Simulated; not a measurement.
Starting geometry of a relaxation: H6NSi2 (intended: SMILES [SiH3][N][SiH3]), positions of Si1 and N2 exchanged.

```xyz
9

Si     0.0179     0.0847    -0.1808
N      1.6594    -0.2080     0.0678
Si    -1.6580     0.2093    -0.0726
H      2.1222    -1.0979    -1.0061
H      2.3601     1.0801    -0.0051
H      1.8931    -0.8381     1.3716
H     -2.1845    -0.6306     1.0112
H     -2.2209    -0.2202    -1.3605
H     -1.9894     1.6208     0.1745
```
Charge 0, spin multiplicity 2.

Method: PBE/def2-TZVP, unrestricted.

After 18 energy evaluations the energy has fallen by 263.0 kcal/mol and it rearranges. Against the start: Newly counted as bonds: N2–H4 (1.47 → 1.02 Å), N2–H5 (1.47 → 1.02 Å), N2–H6 (1.47 → 1.03 Å). The end point (C1): minimum.

Final geometry:
```xyz
9

Si     0.4170    -0.0617    -1.6239
N      1.5773    -0.2480     0.1047
Si    -1.4834     0.2599    -0.2073
H      2.4770    -0.6791    -0.1224
H      1.7638     0.6665     0.5269
H      1.1041    -0.8267     0.8080
H     -1.3710    -0.6360     1.0146
H     -2.7747    -0.1076    -0.8811
H     -1.7101     1.6328     0.3804
```

Another start of this set ends 5.43 kcal/mol lower at this level (the intended structure, SMILES [SiH3][N][SiH3]; Cs). At the end point <S²> = 0.76. Bonds are judged by distance (1.2 times the sum of covalent radii, 1.32 for bridging hydrogen, 1.5 where pieces are held stiffly; atoms across a flat four-ring of two O, N, S or halogen bridges, and doubly bridged s-block atoms, are not joined).
